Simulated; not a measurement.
Calculated with an electronic-structure code (gas phase, PBE0-D4/def2-TZVP geometries, no zero-point term in ΔE). CCSD(T)/CBS is the MP2 limit (def2-TZVPP, def2-QZVPP) plus CCSD(T) − MP2 in def2-TZVPP, frozen cores. This one scheme is used for every species. Functionals use def2-TZVPP. B3LYP here is the variant with VWN-RPA as its local correlation; programs differ in this. Each species was taken in one conformer, which may not be the lowest.

Reaction (substitution at a C–Si bond): `C[SiH2]OB(O)O` + `COCN` → `CNCOC` + `OB(O)O[SiH3]`

Is it downhill or uphill in electronic energy at CCSD(T)/CBS, and by how much? (An estimate is asked.)

The calculation gave: Uphill: ΔE = +79.5 kJ/mol.

What do these levels give: PBE-D4, r2SCAN, B3LYP, HF/def2-TZVPP, HF/def2-QZVPP, CCSD/CBS(def2)? (Estimate.)

The program gave: PBE-D4 79.6, r2SCAN 82.3, B3LYP 77.3, HF/def2-TZVPP 71.6, HF/def2-QZVPP 71.5, CCSD/CBS(def2) 79.2 kJ/mol.

Largest T1 diagnostic among the species: 0.012.

In def2-TZVPP, CCSD(T) changes the Hartree–Fock value by +5.3 kJ/mol (the triples alone add +0.3 kJ/mol) and MP2 changes it by +8.1 kJ/mol.

Wall-clock times of runs on species here: PBE0-D4/def2-TZVP vibrational analysis (2 runs), 1.9 to 2.6 min each. They ran on 4 threads of Arm Neoverse V1 or Arm Neoverse V2. Shared hosts; development build.
